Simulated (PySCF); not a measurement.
Trimethyl phosphate, C₃H₉O₄P.
Bonds: C1–O2, O2–P3, P3–O4 (double), P3–O5, O5–C6, P3–O7, O7–C8. Hydrogens: H9, H10, H11 on C1; H12, H13, H14 on C6; H15, H16, H17 on C8.

Level of theory: PBE0-D3(BJ)/def2-SVP geometry optimisation, gas phase (PySCF).

Question: Give the optimised bond lengths and angles.

Answer: 
| bond | length (Å) | order |
| --- | --- | --- |
| C1–O2, O5–C6, O7–C8 | 1.418 | single |
| O2–P3, P3–O5, P3–O7 | 1.600 | single |
| P3=O4 | 1.479 | double |
| C1–H9 and 8 like bonds | 1.100 | single |

Bonds in one row agree within 0.01 Å and their mean is given. Orders are formal, as drawn. A selection of angles:
| angle | degrees |
| --- | --- |
| O2–C1–H9 | 110.4 |
| O2–C1–H10 | 110.7 |
| O2–C1–H11 | 107.4 |
| H9–C1–H10 | 109.4 |
| C1–O2–P3 | 119.2 |
| O2–P3–O4 | 116.0 |
| O2–P3–O5 | 102.1 |

Dihedral angles: C1–O2–P3–O4 -43° (synclinal); O2–P3–O5–C6 82° (synclinal); O2–P3–O7–C8 -171° (antiperiplanar). The mirror-image conformer, all signs reversed, is as good.

P3 (phosphoryl phosphorus) is distorted tetrahedral (angles from 101.9° to 116.3°). All 3 C–O bonds measure 1.418 Å. The O–P distances run from 1.479 Å (P3=O4, drawn double) to 1.600 Å (O2–P3, drawn single), a spread of 0.121 Å. O2 (oxygen bonded to C and P) is bent (angle 119.2°). Of the pairs four or more bonds apart, O4···H10 is among the closest relative to their van der Waals radii: 2.66 Å, 98 % of the sum of Bondi's values.

No frequency check. The numbers are those of one conformer.

The PBE0-D3(BJ)/def2-SVP geometry optimisation behind this (17 atoms in its input) needed 74 s on one thread of Arm Neoverse V2, with a peak memory of 0.65 GiB. The host was shared, so the time is rough.
